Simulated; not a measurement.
Reaction (formal exchange of groups at the Si–C bond): `C[SiH2]/C(F)=C\F` + `F[SiH]1[CH2][AlH]1` → `C[SiH2][SiH]1[CH2][AlH]1` + `FC=C(F)F`

Computed with an electronic-structure code on PBE0-D4/def2-TZVP structures; ΔE is electronic, products minus reactants. CCSD(T)/CBS is the MP2 limit (def2-TZVPP, def2-QZVPP) plus CCSD(T) − MP2 in def2-TZVPP, frozen cores. Each species was taken in one conformer, which may not be the lowest.

```
          level  ΔE (kJ/mol)
CCSD/def2-TZVPP        189.7
  HF/def2-QZVPP        202.4
```

(1) What does CCSD(T)/CBS give? (An estimate is asked.)

Largest T1 diagnostic among the species: 0.013.

Results:

(1) Computed: +194.6 kJ/mol. The listed levels differ from it by -4.9, 7.8 kJ/mol.

The D4 term adds −3.5 kJ/mol with B3LYP and −2.2 kJ/mol with PBE0; it sums over pairs of atoms, weighted by their polarisabilities, and B3LYP, whose exchange is more repulsive, gets the larger term. From PBE to PBE0 (25 % exact exchange), in def2-TZVPP and without D4, ΔE moves by +4.0 kJ/mol.

B3LYP here is the variant with VWN-RPA as its local correlation; programs differ in this.

CCSD(T)/CBS has its own doubt, a few kJ/mol and more with outer-core shells, so smaller differences from it don't rank the levels.

Wall times of runs on species here (6 to 14 atoms): PBE0-D4/def2-TZVPP single point (4 runs), 1.4 to 5 s each; CCSD(T)/def2-TZVPP single point (4 runs), 37 s to 14 min each. They ran on 2 to 4 threads of Arm Neoverse V1 or Arm Neoverse V2 (where recorded). Some hosts were shared, and the program was a development build.
